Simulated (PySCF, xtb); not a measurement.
trans-(1S,2S)-1,2-dimethylcyclopropane (C5H10), SMILES C[C@H]1C[C@@H]1C.

Harmonic wavenumbers (cm⁻¹) from GFN2-xTB in xtb at its own minimum, in rising order: 162, 175, 233, 280, 419, 424, 835, 846, 874, 911, 977, 988, 1058, 1088, 1103, 1124, 1126, 1180, 1185, 1248, 1311, 1407, 1415, 1428, 1488, 1496, 1497, 1500, 1508, 3010, 3011, 3018, 3019, 3032, 3032, 3038, 3046, 3086, 3097.

What does PBE-D3(BJ)/def2-SVP run with PySCF give at its own minimum? (Estimate from the structure and the level; the computed values follow.)

196, 214, 231, 281, 403, 415, 773, 779, 823, 857, 921, 944, 995, 1052, 1073, 1080, 1082, 1155, 1162, 1200, 1286, 1338, 1351, 1378, 1411, 1411, 1416, 1420, 1462, 2958, 2959, 3041, 3041, 3043, 3044, 3051, 3060, 3065, 3144. Paired by order, the mean absolute difference is 41 cm⁻¹ and the zero-point energies are 85.3 and 83.7 kcal/mol.
